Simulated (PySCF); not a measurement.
Input for PySCF:
```python
from pyscf import gto, scf, dft, solvent

mol = gto.Mole()
mol.atom = '''
    S    -0.025000    0.610700    0.020500
    H    -0.943300   -0.345100    0.000100
    H     0.968200   -0.265600   -0.020700
'''
mol.basis = 'def2-svpd'
mol.charge = 0
mol.spin = 2
mol.verbose = 4
mol.build()

mf = dft.UKS(mol)
mf.xc = 'm062x'
mf = mf.PCM()
mf.with_solvent.method = 'IEF-PCM'
mf.with_solvent.eps = 8.93
mf.with_solvent.lebedev_order = 41
mf.kernel()
```

Task: What is the computed total energy (M062X/def2-SVPD, IEF-PCM(dichloromethane) (PySCF))?

Result: -399.020946 Ha

Task: Give the number of basis functions at the level M062X/def2-SVPD, IEF-PCM(dichloromethane).

Result: 43

The energy is that of triplet H2S (`mol.spin = 2`), an excited state: the molecule's ground state is a closed-shell singlet. The SCF solution isn't shown to be the lowest triplet.

Task: Roughly what does it cost on one core?

Result: very roughly 11 core-seconds.
